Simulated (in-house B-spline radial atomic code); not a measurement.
## Ionising At7+ with different functionals

Computed with a radial B-spline atomic code at the basis-set limit: scalar-relativistic (spin-free X2C) Hamiltonian, Fermi nucleus of rms radius 5.53912 fm, spin-polarised at highest spin, spherical fractional occupations for the functionals, the average over the highest-spin determinants for Hartree-Fock. The ionisation energy is the difference of two self-consistent energies, [Xe] 4f14 5d10 → [Xe] 4f14 5d9, without Breit or QED terms; ε is the level of the shell that loses the electron (its least bound occupied spin orbital). There is no spin-orbit coupling in this Hamiltonian.

Hybrids are left out here: with spherical fractional occupations of an open shell their exact exchange keeps a self-interaction that integer-occupation calculations don't have.

```tsv
method	rung	ΔSCF (eV)	-ε(5d) (eV)
Hartree-Fock	Hartree-Fock	?	?
LDA VWN5	LDA	132.89	123.29
LDA PW92	LDA	132.88	123.28
LDA exchange-only	LDA	130.88	121.34
PBE	GGA	?	?
PBEsol	GGA	132.64	123.06
BLYP	GGA	132.36	122.80
RPBE	GGA	132.57	123.00
PW91	GGA	132.71	123.14
BP86	GGA	132.70	123.13
AM05	GGA	132.67	123.08
OLYP	GGA	133.13	123.55
TPSS	meta-GGA	132.69	123.14
SCAN	meta-GGA	133.21	123.75
r2SCAN	meta-GGA	133.24	123.78
revTPSS	meta-GGA	132.69	123.13
```

Q: What does Hartree-Fock give?

A: ΔSCF 131.83 eV, and -ε(5d) = 133.05 eV.

Q: What does PBE give?

A: ΔSCF 132.62 eV, and -ε(5d) = 123.05 eV.

Q: How do they compare with the NIST value?

A: NIST lists 130 eV ± 2.1 (tabulated theory, ground level to ground level). Errors run from +0.78 to +3.14 eV; all lie within about twice that uncertainty, so the table can't rank the methods. Hartree-Fock also lacks correlation.

Cost: 16 timed runs behind this took 0.28 to 0.52 s of wall time each (median 0.34 s), on one thread (processor not recorded).
